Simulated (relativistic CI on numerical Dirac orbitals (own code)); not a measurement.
## Fm65+: q coefficients and field-shift factors

Method of calculation: Dirac-Coulomb-Breit CI, separate exchange-only KLI orbitals for each configuration, derivatives by finite differences, unscaled Slater integrals, QED left out (own radial code, finite nucleus).

CI space (outside the closed core [Ar] 3d10): 4s²4p⁵, 4s²4p⁴4d, 4s4p⁶, 4s²4p³4d², 4s²4p⁴4f, 4s4p⁵4d, 4s²4p³4f², 4s4p⁵4f. Levels of other configurations are missing.

With x = (α/α₀)² − 1 an excitation energy changes as ω = ω₀ + qx; K = 2q/ω₀ is the relative enhancement. Terms are leading LS components, so labels can repeat. The field-shift factor is F = δν/δ⟨r²⟩ for the transition from the lowest level.

Lowest level 4s²4p⁵ ²P°3/2.

| Level | ω₀ (cm⁻¹) | q (cm⁻¹) | F (GHz/fm²) |
| --- | --- | --- | --- |
| 4s²4p⁴4d ⁴D3/2 | 2032219 | 146300 | 150 |
| 4s²4p⁴4d ⁴D5/2 | 2075640 | 157400 | 149 |
| 4s²4p⁴4d ⁴P1/2 | 2081562 | 157200 | 116 |
| 4s²4p⁴4d ²F7/2 | 2090911 | 145100 | 145 |
| 4s²4p⁴4d ²D3/2 | 2205361 | 156000 | 152 |
| 4s²4p⁴4d ²F7/2 | 2801662 | 943400 | 239 |
| 4s²4p⁴4d ⁴F9/2 | 2811331 | 941600 | 237 |
| 4s²4p⁴4d ²P1/2 | 2877736 | 967500 | 111 |
| 4s²4p⁴4d ²D5/2 | 2983397 | 948600 | 252 |
| 4s²4p⁴4d ²P3/2 | 3061251 | 964500 | 238 |
| 4s²4p⁴4d ²D5/2 | 3104523 | 969300 | 222 |
| 4s²4p⁵ ²P°1/2 | 3891861 | 5.836e+06 | -4900 |
| 4s²4p³4d² ⁴F°3/2 | 4089889 | 321900 | 256 |

At this charge energies of transitions that change n are usually good to better than 1 %, and those within a shell (Δn = 0) to a few per cent.

Problem. Which transition from the lowest level has the largest |K|?

Solution. 4s²4p⁵ ²P°1/2 at 3891861 cm⁻¹, K = 3.
